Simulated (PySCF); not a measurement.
# Computed properties of Ru(NH3)6 (H18N6Ru), SMILES [NH3]->[Ru+2](<-[NH3])(<-[NH3])(<-[NH3])(<-[NH3])<-[NH3], charge +2, multiplicity 1

Ru(NH3)6 (H18N6Ru), SMILES [NH3]->[Ru+2](<-[NH3])(<-[NH3])(<-[NH3])(<-[NH3])<-[NH3], charge +2, multiplicity 1. Geometry optimised at B3LYP-D3(BJ)/def2-SVP. The multiplicity is an assumed one; other spin states were not compared. The isomer is the one that the SMILES or the coordinates give; other isomers of the formula were not compared. The def2 effective core potentials stand for the cores of Ru; spin–orbit coupling is left out. Other conformers were not sampled. All values are computed for the isolated molecule unless a solvent is named; none is compared with measurement here.

**Structure.** The optimised structure has D3 symmetry. All 69 harmonic modes at B3LYP-D3(BJ)/def2-SVP (PySCF) are real, so it is a minimum. All six Ru–N bonds are equally long, at 2.200 Å.

**Vibrations.** The strongest infrared lines (harmonic, unscaled, degenerate partners summed) lie at 3511 cm⁻¹ (323 km/mol, H 92 %, N 8 %), 725 cm⁻¹ (287 km/mol, H 79 %, N 16 %), 1334 cm⁻¹ (272 km/mol, H 86 %, N 14 %). The softest mode is at 27 cm⁻¹ and the zero-point energy is 147.6 kcal/mol.

**Electronic structure.** ωB97X/def2-SVP (PySCF) places the frontier levels at -15.44 and -5.22 eV, a gap of 10.22 eV and a mean polarisability of 73.3 bohr³.

**Excitations.** TDA-B3LYP/def2-SVP (PySCF) has S1 at 3.10 eV (400 nm, f = 0.000, dark); the most intense of the 6 singlets computed lies at 3.87 eV (f = 0.00). Strengths of degenerate partners are summed. T1 (TDA) is at 2.53 eV, 0.57 eV under S1. The lowest singlet excitations lie right at the violet edge of the visible range (about 3.1 eV), too close to it to say on which side they fall.
